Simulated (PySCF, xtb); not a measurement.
B(H)2(Cl)(HNMe2) (C2H9BClN), SMILES ClB.CNC (of its parts, which are bonded in the computed structure), neutral, multiplicity 1.

Coordinates come from a B3LYP-D3(BJ)/def2-SVP optimisation. The structure was generated by enumeration; whether it is a known compound was not checked.

The numbers are results of C-PCM-PBE0/def2-SVP (PySCF), not measurements.

The values are the electrostatic part of the solvation free energy, E(continuum) − E(gas) at the gas-phase geometry, in a cavity of scaled van der Waals radii (PySCF's table); cavitation and dispersion terms are not included. In vacuum the orbital gap is 7.75 eV. The dipole moment in vacuum is 6.12 D.

```tsv
solvent	ε	ΔG(elec) (kcal/mol)	dipole (D)	gap (eV)
water	78.36	-11.0	7.60	9.16
diethylether	4.24	-8.1	7.20	8.81
cyclohexanone	15.62	-10.3	7.50	9.08
```

For comparison, GFN2-xTB/ALPB(water) (xtb, at the GFN2-xTB geometry, all terms of that model) gives -11.2 kcal/mol.
